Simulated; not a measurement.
Starting geometry of a relaxation: Mo(O)F3 (intended: SMILES [O]=[Mo]([F])([F])[F]), every atom displaced at random, sigma 0.10 A.

```xyz
5

Mo    -0.0385    -0.1193    -0.0329
O      1.1232    -0.0209    -1.1752
F      1.1524    -0.3378     1.2293
F     -1.2481    -0.4884    -1.0840
F     -0.9890     0.9664     1.0628
```
Charge 0, spin multiplicity 2.

Level of theory: B3LYP (VWN5)/def2-TZVP with def2 ECPs, unrestricted.

After 14 energy evaluations the energy has fallen by 207.0 kJ/mol and the intended bonds are there. The end point (Cs): minimum.

Final geometry:
```xyz
5

Mo     0.0432     0.1510    -0.0524
O      1.1523     0.5034    -1.2394
F      0.8384    -1.0249     1.1573
F     -1.1531    -1.1101    -0.7286
F     -0.8808     1.4805     0.8630
```

At the end point <S²> = 0.75. Spin–orbit coupling is left out, which matters for heavy atoms. The multiplicity was held at 2; other spin states were not compared, and one may lie lower. Bonds are judged by distance (1.2 times the sum of covalent radii, 1.32 for bridging hydrogen, 1.5 where pieces are held stiffly; atoms across a flat four-ring of two O, N, S or halogen bridges, and doubly bridged s-block atoms, are not joined).
